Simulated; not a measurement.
Ideal-gas functions of CH2ClFOZn, SMILES `O[CH](Cl)[Zn][F]` at 800 K and 1 bar, from a frequency run at PBE0-D4/def2-TZVP.

Molar mass 149.87 g/mol, point group C1 (symmetry number 1), electronic degeneracy 1, moments of inertia 95.303, 361.181, 441.276 u Å². Harmonic wavenumbers (cm⁻¹, unscaled): 74, 107, 178, 267, 354, 447, 524, 639, 709, 1109, 1166, 1231, 1417, 3126, 3854.

Use S(trans) = R[1.5 ln M + 2.5 ln T − 1.1517]; rotational temperatures θ = 24.2544 K / I; S(rot) = R[ln(√π/σ · √(T³/θAθBθC)) + 1.5]; for each mode x = 1.438777 ν̃/T, S = R[x/(eˣ − 1) − ln(1 − e⁻ˣ)] and H = RT x/(eˣ − 1); 1 cm⁻¹ = 0.0119627 kJ/mol; R = 8.31446 J/(mol·K).

Task: By hand: the entropy, in J/(mol·K).

Result: Translation 191.9. Rotation: θ = 0.2545, 0.0672, 0.055 K, giving 129.6. Vibration, mode by mode: 25.09, 22.03, 17.82, 14.49, 12.21, 10.35, 9.11, 7.60, 6.84, 3.83, 3.53, 3.22, 2.47, 0.20, 0.06, in all 138.9. Electronic 0.0. Sum 460.4 J/(mol·K).

Task: By hand: H − E and G − E in kJ/mol, counted from the electronic energy.

Result: Zero-point energy ½ × 15202 × 0.0119627 = 90.9; thermal vibration 50.5; translation, rotation and pV give 4 RT = 26.6. H − E = 168.0 kJ/mol, and G − E = 168.0 − 800 × 460.4/1000 = -200.3 kJ/mol.

Vibration gives 30 % of the entropy, 47.1 J/(mol·K) of it from the modes under 150 cm⁻¹: soft modes count most, and the harmonic formula is weakest for them. The sum counts one conformer and one mirror image; others add a mixing term.

Wall-clock times of runs on this molecule (7 atoms): PBE0-D4/def2-TZVP relaxation, 38 s; PBE0-D4/def2-TZVP vibrational analysis, 73 s. They ran on 4 threads of Intel Xeon Platinum 8488C. The hosts were shared, so the times are rough. The program was a development build.
